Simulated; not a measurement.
The numbers below are computed, except where a source is named.
Species: Ts I. Configuration: [Rn] 5f14 6d10 7s2 7p5 (a chosen configuration; the ground configuration is not known).

Level of theory: scalar-relativistic Kohn-Sham, exchange-only LDA, spin-polarised, spherical densities, finite nucleus; open shells are filled with parallel spins first (spin-orbit coupling, left out, can overturn this in heavy ions); Fermi nuclear charge, rms radius 6.13 fm (estimated from 0.836 A^(1/3) + 0.57 fm) (a radial shooting solver on a logarithmic mesh with Libxc functionals).

Energy parts (hartree):
part                    energy
total              -52850.4340
kinetic             73015.6648
electron-nucleus  -143618.9796
Hartree             18458.4494
exchange             -705.5686

Orbitals (lengths in bohr, moments of r in powers of bohr):
1s up: occ. 1; eigenvalue (hartree) -7978.783; <r^4> 4.642e-08; <1/r> 211.5
1s down: occ. 1; eigenvalue (hartree) -7978.782; <r^4> 4.642e-08; <1/r> 211.5
2s up: occ. 1; eigenvalue (hartree) -1662.433; <r^4> 5.459e-06; <1/r> 49.85
2s down: occ. 1; eigenvalue (hartree) -1662.432; <r^4> 5.459e-06; <1/r> 49.85
2p up: occ. 3; eigenvalue (hartree) -1205.872; <r^4> 7.370e-06; <1/r> 33.37
2p down: occ. 3; eigenvalue (hartree) -1205.871; <r^4> 7.370e-06; <1/r> 33.37
3s up: occ. 1; eigenvalue (hartree) -450.7780; <r^4> 0.0001971; <1/r> 17.49
3s down: occ. 1; eigenvalue (hartree) -450.7778; <r^4> 0.0001971; <1/r> 17.49
3p up: occ. 3; eigenvalue (hartree) -329.7791; <r^4> 0.0003178; <1/r> 13.09
3p down: occ. 3; eigenvalue (hartree) -329.7789; <r^4> 0.0003178; <1/r> 13.09
3d up: occ. 5; eigenvalue (hartree) -263.1213; <r^4> 0.0002613; <1/r> 11.66
3d down: occ. 5; eigenvalue (hartree) -263.1211; <r^4> 0.0002613; <1/r> 11.66
4s up: occ. 1; eigenvalue (hartree) -132.0387; <r^4> 0.003655; <1/r> 7.608
4s down: occ. 1; eigenvalue (hartree) -132.0384; <r^4> 0.003655; <1/r> 7.608
4p up: occ. 3; eigenvalue (hartree) -92.97094; <r^4> 0.006348; <1/r> 5.981
4p down: occ. 3; eigenvalue (hartree) -92.97063; <r^4> 0.006348; <1/r> 5.981
4d up: occ. 5; eigenvalue (hartree) -67.68662; <r^4> 0.007757; <1/r> 5.320
4d down: occ. 5; eigenvalue (hartree) -67.68630; <r^4> 0.007757; <1/r> 5.320
4f up: occ. 7; eigenvalue (hartree) -45.09846; <r^4> 0.006843; <1/r> 4.943
4f down: occ. 7; eigenvalue (hartree) -45.09816; <r^4> 0.006843; <1/r> 4.943
5s up: occ. 1; eigenvalue (hartree) -36.13639; <r^4> 0.05080; <1/r> 3.627
5s down: occ. 1; eigenvalue (hartree) -36.13587; <r^4> 0.05080; <1/r> 3.627
5p up: occ. 3; eigenvalue (hartree) -22.93411; <r^4> 0.09767; <1/r> 2.894
5p down: occ. 3; eigenvalue (hartree) -22.93356; <r^4> 0.09767; <1/r> 2.894
5d up: occ. 5; eigenvalue (hartree) -13.54948; <r^4> 0.1624; <1/r> 2.478
5d down: occ. 5; eigenvalue (hartree) -13.54880; <r^4> 0.1624; <1/r> 2.478
5f up: occ. 7; eigenvalue (hartree) -5.09390; <r^4> 0.3256; <1/r> 2.067
5f down: occ. 7; eigenvalue (hartree) -5.09301; <r^4> 0.3255; <1/r> 2.067
6s up: occ. 1; eigenvalue (hartree) -7.53434; <r^4> 0.7782; <1/r> 1.695
6s down: occ. 1; eigenvalue (hartree) -7.53298; <r^4> 0.7781; <1/r> 1.695
6p up: occ. 3; eigenvalue (hartree) -3.74473; <r^4> 1.945; <1/r> 1.299
6p down: occ. 3; eigenvalue (hartree) -3.74300; <r^4> 1.941; <1/r> 1.299
6d up: occ. 5; eigenvalue (hartree) -1.10426; <r^4> 6.749; <1/r> 0.9597
6d down: occ. 5; eigenvalue (hartree) -1.09865; <r^4> 6.634; <1/r> 0.9624
7s up: occ. 1; eigenvalue (hartree) -0.87339; <r^4> 22.84; <1/r> 0.6904
7s down: occ. 1; eigenvalue (hartree) -0.85774; <r^4> 22.44; <1/r> 0.6942
7p up: occ. 3; eigenvalue (hartree) -0.20498; <r^4> 149.2; <1/r> 0.4384
7p down: occ. 2; eigenvalue (hartree) -0.18178; <r^4> 159.2; <1/r> 0.4368

The highest occupied level is 7p down at -4.947 eV. The density falls to 0.001 e/bohr^3 at r = 4.90 bohr. The electron density at the nucleus is 6.484e+07 e/bohr^3 (large components only). Summed over all electrons, <r^2> = 98.99 bohr^2, which gives a Langevin (diamagnetic) susceptibility term of -78.4 x 10^-6 cm^3/mol. The spin density at the nucleus is -72.48 e/bohr^3 (1s -2.22, 2s 0.92, 3s 0.43, 4s -0.03, 5s 0.03, 6s -0.78, 7s -70.84). Spin moment in Bohr magnetons: 1.

The calculation behind this took 2.6 s of wall time on one thread (processor not recorded).
